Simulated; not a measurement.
Reaction (formal exchange of groups at the Se–C bond): `N=COC[SeH]` + `C#CO` → `OC#C[SeH]` + `COC=N`

Program: an electronic-structure code. Geometries: PBE0-D4/def2-TZVP. ΔE: electronic, gas phase. CBS: MP2 limit from def2 TZ/QZ plus the TZ coupled-cluster correction, frozen cores. This one scheme is used for every species. Functionals use def2-TZVPP. For Se outer-core shells are correlated without core-valence functions, which leaves a few kJ/mol of doubt a bond. Scalar relativity is left out up to krypton. One conformer a species, not always the lowest.

(1) Is it downhill or uphill in electronic energy at CCSD(T)/CBS, and by how much? (An estimate is asked.)

(2) What do these levels give: PBE-D4, r2SCAN-D4, PBE0-D4, ωB97X-V, B2PLYP, r2SCAN, PBE0, MP2/def2-TZVPP, SCS-MP2/def2-TZVPP, CCSD/def2-TZVPP, CCSD(T)/def2-TZVPP, HF/CBS(def2)? (An estimate is asked.)

Largest T1 diagnostic among the species: 0.014.

## Answers

(1) Computed: Downhill: ΔE = -19.7 kJ/mol.

(2) The program gave: PBE-D4 -27.6, r2SCAN-D4 -27.3, PBE0-D4 -28.4, ωB97X-V -25.4, B2PLYP -26.8, r2SCAN -27.9, PBE0 -29.9, MP2/def2-TZVPP -25.4, SCS-MP2/def2-TZVPP -25.9, CCSD/def2-TZVPP -23.0, CCSD(T)/def2-TZVPP -22.2, HF/CBS(def2) -29.2 kJ/mol.

In def2-TZVPP, CCSD(T) changes the Hartree–Fock value by +7.0 kJ/mol (the triples alone add +0.8 kJ/mol) and MP2 changes it by +3.8 kJ/mol.

Wall-clock times of runs on species here (5 to 10 atoms): PBE-D4/def2-TZVPP single point (4 runs), 0.5 to 2.8 s each; PBE0-D4/def2-TZVP vibrational analysis (3 runs), 10 to 98 s each. They ran on 2 to 4 threads of various AMD EPYC and Arm Neoverse processors. The hosts were shared, so the times are rough. The program was a development build.
